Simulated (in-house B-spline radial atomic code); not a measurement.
Successive ionisation energies of dubnium; each step leads to the configuration of the next row (after the last: [Ar] 3d10 4s2 4p4). NIST's values go from ground level to ground level; the uncertainty of those that are theory runs from under 0.1 % in few-electron ions to several per cent in heavy many-electron ones. Computed with an all-electron radial atomic-structure program (B-spline basis): non-relativistic Hartree-Fock, average of the configuration, point nuclei.

For ions that NIST doesn't list, the configuration is carried over from the isoelectronic series.

This level leaves out relativity, spin-orbit splitting included, which matters for heavy ions.

```csv
ion,configuration,ionisation energy (eV),tabulated value (eV),tabulated kind,computed minus tabulated (eV),highest orbital,largest mean radius (bohr)
Db55+,[Kr] 4d10 4f4,3267.5,-,-,-,4f,0.28963
Db56+,[Kr] 4d10 4f3,3360.0,-,-,-,4f,0.28847
Db57+,[Kr] 4d10 4f2,3453.4,-,-,-,4f,0.28732
Db58+,[Kr] 4d10 4f1,3547.8,-,-,-,4f,0.28616
Db59+,[Kr] 4d10,3988.0,3975,tabulated theory,13,4d,0.28502
Db60+,[Kr] 4d9,4073.4,4057,tabulated theory,16,4d,0.28408
Db61+,[Kr] 4d8,?,?,tabulated theory,?,?,?
Db62+,[Kr] 4d7,?,?,tabulated theory,?,?,?
Db63+,[Kr] 4d6,4333.3,4326,tabulated theory,7,4d,0.2813
Db64+,[Kr] 4d5,?,?,tabulated theory,?,?,?
Db65+,[Kr] 4d4,4509.4,4620,tabulated theory,-111,4d,0.27947
Db66+,[Kr] 4d3,4598.4,4710,tabulated theory,-112,4d,0.27857
Db67+,[Kr] 4d2,4687.9,4810,tabulated theory,-122,4d,0.27767
Db68+,[Kr] 4d1,4778.0,4900,tabulated theory,-122,4d,0.27677
Db69+,[Ar] 3d10 4s2 4p6,5118.3,5260,tabulated theory,-142,4p,0.27588
Db70+,[Ar] 3d10 4s2 4p5,5203.5,5350,tabulated theory,-146,4p,0.27513
```

Question: Fill in the row of Db61+.

Answer: ionisation energy (eV): 4159.5; tabulated value (eV): 4145; computed minus tabulated (eV): 14; highest orbital: 4d; largest mean radius (bohr): 0.28315.

Question: Fill in the row of Db62+.

Answer: ionisation energy (eV): 4246.1; tabulated value (eV): 4237; computed minus tabulated (eV): 9; highest orbital: 4d; largest mean radius (bohr): 0.28222.

Question: Fill in the row of Db64+.

Answer: ionisation energy (eV): 4421.0; tabulated value (eV): 4411; computed minus tabulated (eV): 10; highest orbital: 4d; largest mean radius (bohr): 0.28038.

Timing: 17 timed runs behind this needed 0.04 to 0.14 s of wall time each (median 0.07 s), on one thread (processor not recorded).
